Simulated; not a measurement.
Results of a calculation; reference values are marked as such.
Question: Numerical settings for neutral plutonium, [Rn] 5f6 7s2. Level of theory: Dirac Kohn-Sham, BLYP, spin-unpolarised, spherical densities, finite nucleus; open shells are shared between the two j in proportion to 2j + 1; Fermi nuclear charge, rms radius 5.8948 fm (a radial shooting solver on a logarithmic mesh with Libxc functionals). The defaults (mesh step 0.008 in ln r, mesh end at 40 bohr or more with all orbitals vanishing there, Anderson mixing 0.5 over 9 steps, residual threshold near 1e-9 with the energy settled to 1e-9 hartree or 1e-11 of itself, here a cap of 86 iterations) give E = -29670.983 hartree and 5f7/2 at -1.266 eV in 16 iterations. Times are rough (one thread of a shared host). One setting is changed at a time: mesh step in ln r 0.08; mesh step in ln r 0.05; mesh step in ln r 0.12; residual threshold 1e-13; residual threshold 0.001; mixing 0.01; linear mixing, mixing 0.2; linear mixing, mixing 0.5; mixing history 2; iteration cap 3. Which runs fail to converge, and which converge to a wrong energy?

Answer: Not converged within the cap: mesh step in ln r 0.08; mesh step in ln r 0.12; mixing 0.01; linear mixing, mixing 0.2; iteration cap 3. No run marked as converged misses the energy by more than 1 mhartree.

Run times: 13 timed runs behind this (5 unconverged or failed) lasted 0.02 to 6.1 s of wall time each (median 0.28 s), on one thread of Arm Neoverse N1. The machines were shared with other jobs, which can slow a run.
